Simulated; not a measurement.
All-electron atom: Lr XXXVII in [Kr] 4d10 4f14 5s2 5p5. Calculated with a radial shooting solver on a logarithmic mesh with Libxc functionals: non-relativistic Kohn-Sham, exchange-only B88, spin-unpolarised, spherical densities, point nucleus; relativity is left out, which matters for an element this heavy.

Local quantities along the radius. ELF = 1/(1 + alpha^2) is the electron localisation function; alpha = (tau - tau_W)/tau_unif compares the Pauli kinetic energy density with that of the uniform gas; -r V(r) is the screened charge that the Kohn-Sham potential presents (atomic units); 4 pi r^2 rho is in e/bohr; s = |grad rho|/(2 (3 pi^2)^(1/3) rho^(4/3)) is the reduced gradient.

| r (bohr) | ELF | alpha | -r V(r) | 4 pi r^2 rho | s |
|---|---|---|---|---|---|
| 0.0007237 | 0.999 | 0.02524 | 102.6 | 4.492 | 0.3782 |
| 0.0008225 | 0.999 | 0.02594 | 102.5 | 5.685 | 0.3807 |
| 0.0009349 | 0.999 | 0.02676 | 102.4 | 7.176 | 0.3836 |
| 0.001071 | 0.999 | 0.02779 | 102.3 | 9.158 | 0.3872 |
| 0.001217 | 0.999 | 0.02894 | 102.2 | 11.48 | 0.3910 |
| 0.001384 | 0.999 | 0.03030 | 102.2 | 14.33 | 0.3954 |
| 0.001572 | 0.999 | 0.03193 | 102.0 | 17.80 | 0.4005 |
| 0.001802 | 0.999 | 0.03403 | 101.9 | 22.29 | 0.4067 |
| 0.002048 | 0.999 | 0.03645 | 101.7 | 27.38 | 0.4134 |
| 0.002327 | 0.998 | 0.03940 | 101.5 | 33.39 | 0.4211 |
| 0.002666 | 0.998 | 0.04331 | 101.3 | 40.88 | 0.4306 |
| 0.00303 | 0.998 | 0.04794 | 101.1 | 49.00 | 0.4409 |
| 0.003444 | 0.997 | 0.05381 | 100.8 | 58.15 | 0.4528 |
| 0.003914 | 0.996 | 0.06136 | 100.5 | 68.23 | 0.4665 |
| 0.004485 | 0.995 | 0.07194 | 100.2 | 79.73 | 0.4834 |
| 0.005097 | 0.993 | 0.08529 | 99.78 | 90.94 | 0.5018 |
| 0.005793 | 0.989 | 0.1034 | 99.35 | 102.1 | 0.5227 |
| 0.006584 | 0.984 | 0.1285 | 98.86 | 112.5 | 0.5464 |
| 0.007543 | 0.973 | 0.1665 | 98.29 | 122.0 | 0.5745 |
| 0.008573 | 0.954 | 0.2187 | 97.68 | 128.9 | 0.6030 |
| 0.009744 | 0.920 | 0.2948 | 97.00 | 133.1 | 0.6320 |
| 0.01107 | 0.858 | 0.4062 | 96.25 | 134.5 | 0.6579 |
| 0.01269 | 0.749 | 0.5783 | 95.36 | 133.2 | 0.6750 |
| 0.01442 | 0.610 | 0.7993 | 94.43 | 130.2 | 0.6710 |
| 0.01639 | 0.471 | 1.061 | 93.40 | 127.0 | 0.6354 |
| 0.01878 | 0.369 | 1.308 | 92.20 | 125.7 | 0.5557 |
| 0.02134 | 0.337 | 1.402 | 90.95 | 128.4 | 0.4522 |
| 0.02426 | 0.368 | 1.310 | 89.59 | 136.3 | 0.3516 |
| 0.02757 | 0.454 | 1.097 | 88.12 | 149.3 | 0.2851 |
| 0.03158 | 0.572 | 0.8656 | 86.43 | 166.4 | 0.2646 |
| 0.0359 | 0.662 | 0.7153 | 84.69 | 181.8 | 0.2842 |
| 0.0408 | 0.703 | 0.6495 | 82.80 | 192.3 | 0.3264 |
| 0.04637 | 0.689 | 0.6721 | 80.77 | 194.6 | 0.3760 |
| 0.05312 | 0.609 | 0.8015 | 78.46 | 188.1 | 0.4171 |
| 0.06038 | 0.493 | 1.014 | 76.14 | 177.6 | 0.4200 |
| 0.06862 | 0.402 | 1.220 | 73.69 | 169.3 | 0.3690 |
| 0.07862 | 0.394 | 1.240 | 70.98 | 169.5 | 0.2781 |
| 0.08936 | 0.477 | 1.047 | 68.34 | 178.7 | 0.2209 |
| 0.1016 | 0.594 | 0.8264 | 65.63 | 190.2 | 0.2266 |
| 0.1154 | 0.666 | 0.7084 | 62.84 | 193.9 | 0.2826 |
| 0.1322 | 0.644 | 0.7433 | 59.83 | 182.2 | 0.3628 |
| 0.1503 | 0.520 | 0.9610 | 56.98 | 160.0 | 0.4127 |
| 0.1708 | 0.375 | 1.292 | 54.16 | 139.1 | 0.3755 |
| 0.1942 | 0.349 | 1.366 | 51.42 | 131.4 | 0.2529 |
| 0.2224 | 0.484 | 1.032 | 48.69 | 138.2 | 0.1735 |
| 0.2528 | 0.648 | 0.7365 | 46.31 | 145.6 | 0.2116 |
| 0.2873 | 0.726 | 0.6136 | 44.15 | 139.1 | 0.3183 |
| 0.3266 | 0.703 | 0.6498 | 42.29 | 114.8 | 0.4611 |
| 0.3741 | 0.551 | 0.9032 | 40.67 | 79.84 | 0.6226 |
| 0.4252 | 0.343 | 1.383 | 39.46 | 52.34 | 0.7042 |
| 0.4833 | 0.268 | 1.652 | 38.56 | 36.12 | 0.6422 |
| 0.5537 | 0.411 | 1.196 | 37.90 | 27.22 | 0.6003 |
| 0.6293 | 0.650 | 0.7334 | 37.45 | 20.34 | 0.7718 |
| 0.7153 | 0.765 | 0.5543 | 37.07 | 12.80 | 1.173 |
| 0.8129 | 0.730 | 0.6087 | 36.77 | 6.264 | 1.897 |
| 0.9314 | 0.502 | 0.9965 | 36.55 | 2.122 | 3.377 |
| 1.059 | 0.175 | 2.173 | 36.41 | 0.5458 | 6.309 |
| 1.203 | 0.025 | 6.280 | 36.30 | 0.09750 | 13.04 |
| 1.367 | 0.002 | 24.18 | 36.22 | 0.01161 | 30.39 |
| 1.567 | 0.000 | 142.2 | 36.16 | 0.0007360 | 87.15 |

On this mesh the ELF has minima near r = 0.021, 0.079, 0.19, 0.48 bohr, which separate the shells, and maxima near 0.041 (0.70), 0.12 (0.67), 0.29 (0.73), 0.72 (0.76).

Self-consistent cycle (total energy in hartree, residual of the potential): 1: -32672.80759, 1e+02; 2: -32841.38908, 7e+01; 3: -32950.07116, 3e+00; 4: -32950.94495, 2e+00; 5: -32951.00344, 7e-02; 6: -32951.00368, 1e-02; 7: -32951.00369, 1e-03; 8: -32951.00369, 1e-05; 9: -32951.00369, 3e-05; 10: -32951.00369, 1e-05; 11: -32951.00369, 5e-06; 12: -32951.00369, 3e-07; 13: -32951.00369, 4e-09.

Time and hardware: the run behind this took 0.11 s on one thread (processor not recorded).
